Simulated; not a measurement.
The bohrium ion Bh4+, configuration [Rn] 5f14 6d3.

Method: scalar-relativistic Kohn-Sham, TASK exchange with Perdew-Wang LDA correlation, spin-polarised, spherical densities, finite nucleus; open shells are filled with parallel spins first (spin-orbit coupling, left out, can overturn this in heavy ions); meta-GGA in the generalised Kohn-Sham scheme; Fermi nuclear charge, rms radius 5.97 fm (estimated from 0.836 A^(1/3) + 0.57 fm); computed with a radial shooting solver on a logarithmic mesh with Libxc functionals.

Energy parts (eV):
total: -1128726.25
kinetic: 1439810.85
electron-nucleus: -2955703.43
Hartree: 404012.66
exchange-correlation: -16846.33

Orbitals (lengths in bohr, moments of r in powers of bohr; <r^-3> diverges for s and p1/2; r(90%) holds 90 % of the orbital's charge):
[
 {"orbital": "1s up", "occ.": "1", "eigenvalue (eV)": "-170107.8", "r(90%)": "0.0202", "<r^-3>": "-", "<r>": "0.01069"},
 {"orbital": "1s down", "occ.": "1", "eigenvalue (eV)": "-170107.9", "r(90%)": "0.0202", "<r^-3>": "-", "<r>": "0.01069"},
 {"orbital": "2s up", "occ.": "1", "eigenvalue (eV)": "-33952.21", "r(90%)": "0.0707", "<r^-3>": "-", "<r>": "0.04484"},
 {"orbital": "2s down", "occ.": "1", "eigenvalue (eV)": "-33952.07", "r(90%)": "0.0707", "<r^-3>": "-", "<r>": "0.04484"},
 {"orbital": "2p up", "occ.": "3", "eigenvalue (eV)": "-26324.01", "r(90%)": "0.0726", "<r^-3>": "93220", "<r>": "0.04413"},
 {"orbital": "2p down", "occ.": "3", "eigenvalue (eV)": "-26323.88", "r(90%)": "0.0726", "<r^-3>": "93220", "<r>": "0.04413"},
 {"orbital": "3s up", "occ.": "1", "eigenvalue (eV)": "-9028.392", "r(90%)": "0.172", "<r^-3>": "-", "<r>": "0.1165"},
 {"orbital": "3s down", "occ.": "1", "eigenvalue (eV)": "-9028.357", "r(90%)": "0.172", "<r^-3>": "-", "<r>": "0.1165"},
 {"orbital": "3p up", "occ.": "3", "eigenvalue (eV)": "-6974.198", "r(90%)": "0.187", "<r^-3>": "24090", "<r>": "0.1247"},
 {"orbital": "3p down", "occ.": "3", "eigenvalue (eV)": "-6974.167", "r(90%)": "0.187", "<r^-3>": "24090", "<r>": "0.1247"},
 {"orbital": "3d up", "occ.": "5", "eigenvalue (eV)": "-5597.808", "r(90%)": "0.177", "<r^-3>": "2255", "<r>": "0.1147"},
 {"orbital": "3d down", "occ.": "5", "eigenvalue (eV)": "-5597.722", "r(90%)": "0.177", "<r^-3>": "2255", "<r>": "0.1147"},
 {"orbital": "4s up", "occ.": "1", "eigenvalue (eV)": "-2546.346", "r(90%)": "0.356", "<r^-3>": "-", "<r>": "0.2491"},
 {"orbital": "4s down", "occ.": "1", "eigenvalue (eV)": "-2546.264", "r(90%)": "0.356", "<r^-3>": "-", "<r>": "0.2491"},
 {"orbital": "4p up", "occ.": "3", "eigenvalue (eV)": "-1878.110", "r(90%)": "0.397", "<r^-3>": "6866", "<r>": "0.2758"},
 {"orbital": "4p down", "occ.": "3", "eigenvalue (eV)": "-1878.037", "r(90%)": "0.397", "<r^-3>": "6865", "<r>": "0.2758"},
 {"orbital": "4d up", "occ.": "5", "eigenvalue (eV)": "-1351.794", "r(90%)": "0.419", "<r^-3>": "602.6", "<r>": "0.2847"},
 {"orbital": "4d down", "occ.": "5", "eigenvalue (eV)": "-1351.696", "r(90%)": "0.419", "<r^-3>": "602.6", "<r>": "0.2847"},
 {"orbital": "4f up", "occ.": "7", "eigenvalue (eV)": "-843.7991", "r(90%)": "0.415", "<r^-3>": "140.4", "<r>": "0.2721"},
 {"orbital": "4f down", "occ.": "7", "eigenvalue (eV)": "-843.7030", "r(90%)": "0.415", "<r^-3>": "140.4", "<r>": "0.2721"},
 {"orbital": "5s up", "occ.": "1", "eigenvalue (eV)": "-660.1217", "r(90%)": "0.701", "<r^-3>": "-", "<r>": "0.4978"},
 {"orbital": "5s down", "occ.": "1", "eigenvalue (eV)": "-659.9100", "r(90%)": "0.701", "<r^-3>": "-", "<r>": "0.4979"},
 {"orbital": "5p up", "occ.": "3", "eigenvalue (eV)": "-440.6938", "r(90%)": "0.810", "<r^-3>": "1879", "<r>": "0.5710"},
 {"orbital": "5p down", "occ.": "3", "eigenvalue (eV)": "-440.5274", "r(90%)": "0.810", "<r^-3>": "1878", "<r>": "0.5711"},
 {"orbital": "5d up", "occ.": "5", "eigenvalue (eV)": "-252.6862", "r(90%)": "0.941", "<r^-3>": "142.7", "<r>": "0.6505"},
 {"orbital": "5d down", "occ.": "5", "eigenvalue (eV)": "-252.5387", "r(90%)": "0.941", "<r^-3>": "142.6", "<r>": "0.6504"},
 {"orbital": "5f up", "occ.": "7", "eigenvalue (eV)": "-79.3078", "r(90%)": "1.27", "<r^-3>": "21.73", "<r>": "0.8289"},
 {"orbital": "5f down", "occ.": "7", "eigenvalue (eV)": "-78.7286", "r(90%)": "1.25", "<r^-3>": "22.03", "<r>": "0.8200"},
 {"orbital": "6s up", "occ.": "1", "eigenvalue (eV)": "-144.0757", "r(90%)": "1.50", "<r^-3>": "-", "<r>": "1.056"},
 {"orbital": "6s down", "occ.": "1", "eigenvalue (eV)": "-143.2647", "r(90%)": "1.48", "<r^-3>": "-", "<r>": "1.049"},
 {"orbital": "6p up", "occ.": "3", "eigenvalue (eV)": "-88.4481", "r(90%)": "1.88", "<r^-3>": "337.0", "<r>": "1.316"},
 {"orbital": "6p down", "occ.": "3", "eigenvalue (eV)": "-86.0706", "r(90%)": "1.83", "<r^-3>": "357.1", "<r>": "1.289"},
 {"orbital": "6d up", "occ.": "3", "eigenvalue (eV)": "-43.3111", "r(90%)": "2.58", "<r^-3>": "16.71", "<r>": "1.774"}
]

The highest occupied level is 6d up at -43.311 eV. Spin moment in Bohr magnetons: 3. Summed over all electrons, <r^2> = 46.36 bohr^2, which gives a Langevin (diamagnetic) susceptibility term of -36.7 x 10^-6 cm^3/mol. The electron density at the nucleus is 2.585e+07 e/bohr^3 (large components only).

Empty levels of this run are not shown, since the potential may be unsettled where no density lies.

Time and hardware: the calculation behind this took 0.45 s of wall time on one thread (processor not recorded).
